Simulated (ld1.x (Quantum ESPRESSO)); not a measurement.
Building the TM potential for lutetium (Lu) (PBEsol, scalar-relativistic).

ld1.x (Quantum ESPRESSO) 7.5 input, shortened:

```
&input
   title='Lu', zed=71., rel=1, dft='PBESOL', iswitch=3,
   config='[Xe] 4f14 5d1 6s2 6p0'
 /
 &inputp
   pseudotype=2, tm=.true., lloc=3,
   nlcc=.false.
 /
4
5S  1  0   2.00   0.00  1.65  1.65  0.0
5P  2  1   6.00   0.00  2.20  2.20  0.0
5D  3  2   1.00   0.00  2.35  2.35  0.0
4F  4  3  14.00   0.00  0.65  0.65  0.0
 &test
   configts(1)='4f14 5s2 5p6 5d1 6s2 6p0'
 /
```

Occupied shells without a wave of their own: 6s. They enter only through the test configuration that unscreens the potential.

All-electron outer shells of the reference configuration (PBEsol, scalar-relativistic, ld1.x):

```csv
shell,level (eV),outermost node (bohr),outermost maximum (bohr)
4p,-357.81,0.25,0.47
4d,-191.76,0.23,0.48
5s,-61.09,0.57,1.04
5p,-31.68,0.61,1.19
4f,-9.65,–,0.47
6s,-4.67,1.41,3.04
5d,-1.77,0.68,1.84
6p,-1.32,1.73,4.26
```

Results:

- Ghost test: ghost states, extra bound levels that the all-electron valence spectrum of the same l lacks: s at -1803.8 eV, p at -1199.6 eV, d at -543.2 eV, s at -279.8 eV (other channels not judged); a true bound ghost makes a file unfit for plane-wave use (spherical-Bessel basis up to 400 Ry, 20 bohr box)
- Configuration tests: 3 of 7 tests not solved or not reliable; not counted: 4f14 5s2 5p6 5d1 6s0 6p2 (solver errors, printed error -23.5 eV); 4f14 5s2 5p6 5d1 6s0 6p1 (an occupied level unbound or not found, printed error -2.5 eV); 4f14 5s2 5p6 5d0 6s2 6p1 (solver errors, printed error -2.1 eV)

Generation and tests took about 5 s on one core of a shared server CPU.
